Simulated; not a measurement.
Born–Oppenheimer molecular dynamics of C₂H₁₁BOSi (16 atoms, charge 0, multiplicity 1). It starts from a rough guess of a transition structure, not a stationary point.

Level of theory: UKS B3LYP-D4/STO-3G.

```json
{"ensemble": "NVE (velocity Verlet)", "time step": "0.5 fs", "steps asked": "150", "starting velocities drawn for": "100 K", "seed": "845982"}
```

First frame:

```xyz
16
Properties=species:S:1:pos:R:3
B -1.210 0.867 0.170
C -1.073 -0.947 0.534
C -0.157 -1.809 -0.335
H -1.362 1.065 -0.972
H -1.880 1.404 0.965
H -0.172 0.120 0.602
O 0.447 1.239 0.583
Si 1.767 1.566 -0.266
H -2.110 -1.159 0.273
H -0.963 -1.200 1.590
H 0.890 -1.682 -0.061
H -0.402 -2.865 -0.229
H -0.260 -1.542 -1.385
H 2.081 2.977 -0.042
H 2.802 0.672 0.270
H 1.604 1.295 -1.698
```

(1) How far do the bonds stretch over the last three quarters of this one trajectory? (Pairs bonded in most of those frames.)

## Answers

(1) 
```json
{"bond": "B1–C2", "mean (Å)": "1.616", "spread (Å)": "0.060", "shortest": "1.49", "longest": "1.71"}
{"bond": "B1–H4", "mean (Å)": "1.180", "spread (Å)": "0.024", "shortest": "1.14", "longest": "1.23"}
{"bond": "B1–H5", "mean (Å)": "1.188", "spread (Å)": "0.034", "shortest": "1.12", "longest": "1.26"}
{"bond": "B1–O7", "mean (Å)": "1.661", "spread (Å)": "0.043", "shortest": "1.57", "longest": "1.72"}
{"bond": "C2–C3", "mean (Å)": "1.565", "spread (Å)": "0.079", "shortest": "1.45", "longest": "1.68"}
{"bond": "C2–H9", "mean (Å)": "1.106", "spread (Å)": "0.031", "shortest": "1.06", "longest": "1.15"}
{"bond": "C2–H10", "mean (Å)": "1.107", "spread (Å)": "0.014", "shortest": "1.08", "longest": "1.14"}
{"bond": "C3–H11", "mean (Å)": "1.104", "spread (Å)": "0.015", "shortest": "1.08", "longest": "1.13"}
{"bond": "C3–H12", "mean (Å)": "1.104", "spread (Å)": "0.014", "shortest": "1.08", "longest": "1.13"}
{"bond": "C3–H13", "mean (Å)": "1.101", "spread (Å)": "0.010", "shortest": "1.08", "longest": "1.12"}
{"bond": "H6–O7", "mean (Å)": "1.069", "spread (Å)": "0.108", "shortest": "0.88", "longest": "1.24"}
{"bond": "O7–Si8", "mean (Å)": "1.794", "spread (Å)": "0.071", "shortest": "1.66", "longest": "1.90"}
{"bond": "Si8–H14", "mean (Å)": "1.448", "spread (Å)": "0.020", "shortest": "1.42", "longest": "1.48"}
{"bond": "Si8–H15", "mean (Å)": "1.448", "spread (Å)": "0.010", "shortest": "1.43", "longest": "1.47"}
{"bond": "Si8–H16", "mean (Å)": "1.443", "spread (Å)": "0.009", "shortest": "1.43", "longest": "1.46"}
```

Mean temperature of the second half: 847 K. The conserved energy stayed within 1.1 meV per atom of its start (net change -0.15 meV per atom), so the integration is sound. The system heated up, since it started high on the potential surface and ran downhill. A run of 0.075 ps of so small a system gives no equilibrium averages. The orbitals stay closed-shell, which can raise the energy where a bond breaks towards radicals; this wasn't checked here. Limits of this set-up: minimal basis.

Time of the run: 6.7 min on 1 thread of Intel(R) Xeon(R) 6975P-C (Granite Rapids), on a shared host, peak memory 0.17 GiB.
